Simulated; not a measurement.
Species: [CF3Sn(O)HCO2]6 drum, charge 0, multiplicity 1, gas phase. Level: PBE-D3(BJ)/def2-SVP. def2 core potentials replace the inner electrons of Sn. The geometry has D3 symmetry (within 0.05 Å) and had no frequency check at the DFT level, so a distortion to lower symmetry isn't ruled out. 1 Ha = 27.2114 eV.

```
state (all at the geometry of the parent)  total energy (Ha)
-----------------------------------------  -----------------
parent, N electrons                              -4892.30647
N − 1 electrons                                  -4891.99276
N + 1 electrons                                  -4892.37259
```

The Kohn–Sham HOMO–LUMO gap of the parent is 3.63 eV, and the atom farthest from the centroid lies 5.8 Å from it.

Task: Work out the vertical ionisation energy, the vertical electron affinity and the fundamental gap. Read what the fundamental gap exceeds the Kohn–Sham gap by as a charging energy e²/C, and give C and the radius of a conducting sphere of that capacitance.

Result: IE = E(N − 1) − E(N) = 0.31371 Ha = 8.54 eV. EA = E(N) − E(N + 1) = 0.06612 Ha = 1.80 eV. Both are measured against an electron at rest far away. Fundamental gap IE − EA = 6.74 eV. The basis has no diffuse functions, which puts the anion too high, so the affinity is too small and the gap too large. Charging energy U = 6.74 − 3.63 = 3.11 eV. C = e²/U = 0.1602 aF·eV / 3.11 eV = 0.052 aF. A sphere has C = 4πε₀R, so R = 14.40 eV·Å / U = 4.6 Å, against 5.8 Å to the farthest nucleus. The reading is a model: it holds as far as a semilocal functional adds the electron as a classical charge, and a dielectric around the species lowers U.
